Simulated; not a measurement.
Task: Excited configurations of neutral mendelevium: one electron is placed in a higher orbital outside [Rn] 5f13 7s1. The ground configuration is [Rn] 5f13 7s2. Calculated with a radial shooting solver on a logarithmic mesh with Libxc functionals: Dirac Kohn-Sham, PBE, spin-unpolarised, spherical densities, point nucleus; open shells are shared between the two j in proportion to 2j + 1. Excitation = E - E(ground); binding = E(ion) - E, where the ion is the core of charge +1; n* = 1/sqrt(2 binding) in atomic units, and the quantum defect is n - n*. Eigenvalue and <r> are those of j = l + 1/2.

outer orbital  excitation (eV)  binding (eV)     n*  quantum defect  eigenvalue (eV)  <r> (bohr)
6d                       3.680         3.155  2.077           3.923           -0.580       4.879
6f                       5.914         0.921  3.843           2.157           -0.430       17.03
7p                       3.392         3.443  1.988           5.012           -1.464       6.162
7f                       6.193         0.642  4.603           2.397           -0.367       28.76

Estimate the row for 7d.

Result: excitation (eV) 5.416; binding (eV) 1.419; n* 3.096; quantum defect 3.904; eigenvalue (eV) -0.698; <r> (bohr) 12.38. The Delta-SCF ionisation energy is 6.835 eV (NIST Atomic Spectra Database: 6.6 eV, semi-empirical). Self-interaction in the functional shifts the binding energies and quantum defects, so they are the method's values and not measured ones. Spin polarisation and multiplet splitting are left out, so open shells lie too high by an amount that depends on their filling. Sharing an open shell by 2j + 1 raises it above the true ground level by a part of the spin-orbit splitting, which enters the differences from NIST.

Beside tabulated values, note that spin-unpolarised runs miss the spin-polarisation part of the exchange energy of open shells.

Time and hardware: 7 timed runs behind this took 0.26 to 0.37 s of wall time each (median 0.29 s), on one thread (processor not recorded).
